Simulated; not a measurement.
# Nudged elastic band run: BFGeH$_{3}$

Input:

```yaml
crystal:
  periodic: [false, false, false]
  atoms:
    - { symbol: B, position_ang: [-0.840188, 0.389728, -0.654104] }
    - { symbol: Ge, position_ang: [0.617389, -0.18602, 0.534065] }
    - { symbol: F, position_ang: [1.307635, -1.788515, 0.403287] }
    - { symbol: H, position_ang: [-1.25395, -0.379296, -1.477078] }
    - { symbol: H, position_ang: [-1.248253, 1.508357, -0.488508] }
    - { symbol: H, position_ang: [1.417377, 0.455746, 1.682348] }
magnetization:
  spin_polarized: true
  initial_magnetization: 1
basis:
  gaussian: { orbitals: def2-SVP }
hamiltonian:
  xc: b3lyp
neb:
  order_check: false
  images: 7
  f_tol: 0.05
  max_iterations: 60
  final_atoms:
    - { symbol: B, position_ang: [-0.84011406, 0.38965791, -0.6543174] }
    - { symbol: Ge, position_ang: [0.61776146, -0.18647173, 0.53326536] }
    - { symbol: F, position_ang: [1.30733155, -1.78936384, 0.4036809] }
    - { symbol: H, position_ang: [-1.24652094, 1.50868285, -0.48735072] }
    - { symbol: H, position_ang: [-1.25568994, -0.37832699, -1.47711767] }
    - { symbol: H, position_ang: [1.41724193, 0.4558218, 1.68184953] }
  initial_path:
    images:
      - { positions_ang: [[-0.840188, 0.389728, -0.654104], [0.617389, -0.18602, 0.534065], [1.307635, -1.788515, 0.403287], [-1.25395, -0.379296, -1.477078], [-1.248253, 1.508357, -0.488508], [1.417377, 0.455746, 1.682348]] }
      - { positions_ang: [[-0.87165269, 0.47046495, -0.67485378], [0.56601363, -0.14321163, 0.5024212], [1.22717366, -1.75907194, 0.31437783], [-1.05393704, -0.5397805, -1.31350454], [-1.27346193, 1.57846812, -0.49348448], [1.40587437, 0.393131, 1.66505377]] }
      - { positions_ang: [[-0.90311737, 0.5512019, -0.69560355], [0.51463826, -0.10040325, 0.4707774], [1.14671232, -1.72962889, 0.22546865], [-0.85392408, -0.700265, -1.14993109], [-1.29867085, 1.64857924, -0.49846096], [1.39437173, 0.330516, 1.64775955]] }
      - { positions_ang: [[-0.93458206, 0.63193885, -0.71635333], [0.46326289, -0.05759488, 0.4391336], [1.06625097, -1.70018583, 0.13655948], [-0.65391112, -0.86074951, -0.98635763], [-1.32387978, 1.71869036, -0.50343744], [1.3828691, 0.26790101, 1.63046532]] }
      - { positions_ang: [[-0.96604674, 0.7126758, -0.73710311], [0.41188752, -0.01478651, 0.4074898], [0.98578963, -1.67074277, 0.0476503], [-0.45389817, -1.02123401, -0.82278417], [-1.3490887, 1.78880148, -0.50841392], [1.37136646, 0.20528601, 1.61317109]] }
      - { positions_ang: [[-0.93456357, 0.63192132, -0.71640668], [0.463356, -0.05770781, 0.43893369], [1.06617511, -1.70039804, 0.13665795], [-0.65205386, -0.38875479, -0.73892581], [-1.32573901, 1.24701936, -0.75058986], [1.38283533, 0.26791996, 1.6303407]] }
      - { positions_ang: [[-0.9030804, 0.55116685, -0.69571025], [0.51482449, -0.10062912, 0.47037758], [1.14656059, -1.7300533, 0.2256656], [-0.85020955, 0.24372442, -0.65506745], [-1.30238932, 0.70523725, -0.9927658], [1.3943042, 0.33055391, 1.64751031]] }
      - { positions_ang: [[-0.87159723, 0.47041238, -0.67501383], [0.56629297, -0.14355043, 0.50182147], [1.22694607, -1.75970857, 0.31467325], [-1.04836525, 0.87620364, -0.57120908], [-1.27903963, 0.16345513, -1.23494173], [1.40577306, 0.39318785, 1.66467992]] }
      - { positions_ang: [[-0.84011406, 0.38965791, -0.6543174], [0.61776146, -0.18647173, 0.53326536], [1.30733155, -1.78936384, 0.4036809], [-1.24652094, 1.50868285, -0.48735072], [-1.25568994, -0.37832699, -1.47711767], [1.41724193, 0.4558218, 1.68184953]] }
```

Command:

```bash
$ dft run input.yaml --threads 2 --pin off --max-ram 3072MiB --backend cpu --events-out ev --progress --plain --runs-dir out
```

Output, in part (warnings, iteration lines, the closing report on the highest movable image, with atoms numbered from 0):

```
NEB end point (image 0): max|allowed force component| = 6.683e-3 eV/Å (the criterion of neb.relax_end_points is 1.000e-2)
NEB end point (image 8): max|allowed force component| = 6.206e-3 eV/Å (the criterion of neb.relax_end_points is 1.000e-2)
NEB iter   1: max|band force component| = 4.014e2 eV/Å  barrier→ = 103.2185 eV  barrier← = 103.2185 eV  Δτ_max = 0.2000 Å  (292 SCF iters)
NEB iter   2: max|band force component| = 1.662e2 eV/Å  barrier→ = 59.5722 eV  barrier← = 59.5722 eV  Δτ_max = 0.2000 Å  (254 SCF iters)
NEB iter   3: max|band force component| = 6.457e1 eV/Å  barrier→ = 25.0351 eV  barrier← = 25.0351 eV  Δτ_max = 0.2000 Å  (238 SCF iters)
NEB iter   4: max|band force component| = 3.957e1 eV/Å  barrier→ = 15.6236 eV  barrier← = 15.6236 eV  Δτ_max = 0.2000 Å  (239 SCF iters)
NEB iter   5: max|band force component| = 2.129e1 eV/Å  barrier→ = 8.1349 eV  barrier← = 8.1349 eV  Δτ_max = 0.2000 Å  (241 SCF iters)
NEB iter   6: max|band force component| = 1.947e1 eV/Å  barrier→ = 7.3370 eV  barrier← = 7.3370 eV  Δτ_max = 0.0990 Å  (252 SCF iters)
NEB iter   7: max|band force component| = 1.390e1 eV/Å  barrier→ = 5.1068 eV  barrier← = 5.1068 eV  Δτ_max = 0.0985 Å  (232 SCF iters)
NEB iter   8: max|band force component| = 9.100e0 eV/Å  barrier→ = 3.7188 eV  barrier← = 3.7188 eV  Δτ_max = 0.0981 Å  (234 SCF iters)
NEB iter   9: max|band force component| = 5.963e0 eV/Å  barrier→ = 2.7668 eV  barrier← = 2.7668 eV  Δτ_max = 0.1946 Å  (236 SCF iters)
NEB iter  10: max|band force component| = 3.821e0 eV/Å  barrier→ = 2.0157 eV  barrier← = 2.0157 eV  Δτ_max = 0.1966 Å  (241 SCF iters)
NEB iter  11: max|band force component| = 2.054e0 eV/Å  barrier→ = 1.6477 eV  barrier← = 1.6477 eV  Δτ_max = 0.1972 Å  (243 SCF iters)
NEB iter  12: max|band force component| = 1.396e0 eV/Å  barrier→ = 1.3469 eV  barrier← = 1.3469 eV  Δτ_max = 0.0993 Å  (241 SCF iters)
NEB iter  13: max|band force component| = 1.167e0 eV/Å  barrier→ = 1.1341 eV  barrier← = 1.1341 eV  Δτ_max = 0.1983 Å  (222 SCF iters)
NEB iter  14: max|band force component| = 1.448e0 eV/Å  barrier→ = 0.9246 eV  barrier← = 0.9246 eV  Δτ_max = 0.0999 Å  (231 SCF iters)
NEB iter  15: max|band force component| = 1.396e0 eV/Å  barrier→ = 0.8028 eV  barrier← = 0.8028 eV  Δτ_max = 0.1000 Å  (226 SCF iters)
NEB iter  16: max|band force component| = 9.886e-1 eV/Å  barrier→ = 0.6808 eV  barrier← = 0.6808 eV  Δτ_max = 0.0996 Å  (231 SCF iters)
NEB iter  17: max|band force component| = 7.063e-1 eV/Å  barrier→ = 0.6303 eV  barrier← = 0.6303 eV  Δτ_max = 0.1930 Å  (224 SCF iters)
NEB iter  18: max|band force component| = 1.173e0 eV/Å  barrier→ = 0.6606 eV  barrier← = 0.6606 eV  Δτ_max = 0.0985 Å  (235 SCF iters)
NEB iter  19: max|band force component| = 7.634e-1 eV/Å  barrier→ = 0.6411 eV  barrier← = 0.6411 eV  Δτ_max = 0.0611 Å  (232 SCF iters)
NEB iter  20: max|band force component| = 4.169e-1 eV/Å  barrier→ = 0.6152 eV  barrier← = 0.6152 eV  CI = image 5  Δτ_max = 0.0826 Å  (223 SCF iters)
NEB iter  21: max|band force component| = 3.976e-1 eV/Å  barrier→ = 0.6299 eV  barrier← = 0.6299 eV  CI = image 5  Δτ_max = 0.1000 Å  (231 SCF iters)
NEB iter  22: max|band force component| = 2.741e-1 eV/Å  barrier→ = 0.6291 eV  barrier← = 0.6291 eV  CI = image 5  Δτ_max = 0.0291 Å  (231 SCF iters)
NEB iter  23: max|band force component| = 2.696e-1 eV/Å  barrier→ = 0.6244 eV  barrier← = 0.6244 eV  CI = image 5  Δτ_max = 0.0292 Å  (211 SCF iters)
NEB iter  24: max|band force component| = 1.646e-1 eV/Å  barrier→ = 0.6237 eV  barrier← = 0.6237 eV  CI = image 5  Δτ_max = 0.0051 Å  (211 SCF iters)
NEB iter  25: max|band force component| = 7.359e-2 eV/Å  barrier→ = 0.6235 eV  barrier← = 0.6235 eV  CI = image 5  Δτ_max = 0.0036 Å  (175 SCF iters)
NEB iter  26: max|band force component| = 2.045e-2 eV/Å  barrier→ = 0.6234 eV  barrier← = 0.6234 eV  CI = image 5  Δτ_max = 0.0000 Å  (391 SCF iters)
Total energy: -59950.32224781 eV, -2203.1337068192 hartree
Atom 0 at    -0.857299     0.466944    -0.433020 Å, force    -0.016923     0.003559    -0.001676 eV/Å
Atom 1 at     1.112155     0.048486     0.209025 Å, force    -0.001682     0.020087     0.010505 eV/Å
Atom 2 at     1.297681    -1.631796    -0.317902 Å, force     0.002055    -0.020085    -0.006356 eV/Å
Atom 3 at    -1.776510     0.012333     0.202471 Å, force     0.015063     0.002219    -0.002471 eV/Å
Atom 4 at    -1.076996     1.111721    -1.424421 Å, force     0.003190    -0.004477     0.003126 eV/Å
Atom 5 at     1.300980    -0.007688     1.763858 Å, force    -0.001703    -0.001303    -0.003129 eV/Å
Dipole moment:    -0.211916     0.436080     0.056838 e Å
```

The forces met the threshold. A vibrational analysis at the climbing image gives one clearly imaginary mode, 347i cm⁻¹: a first-order saddle point.

Final band:

```tsv
image	path coordinate (Å)	energy (eV)
0	0.00	0.00
1	0.46	0.06
2	0.92	0.23
3	1.38	0.41
4	1.84	0.56
5	2.30	0.62
6	2.88	0.48
7	3.46	0.13
8	4.03	0.00
```

Run time: 3.6 min on 2 threads of Intel(R) Xeon(R) Platinum 8559C (Emerald Rapids) (shared host), peak memory 0.23 GiB.
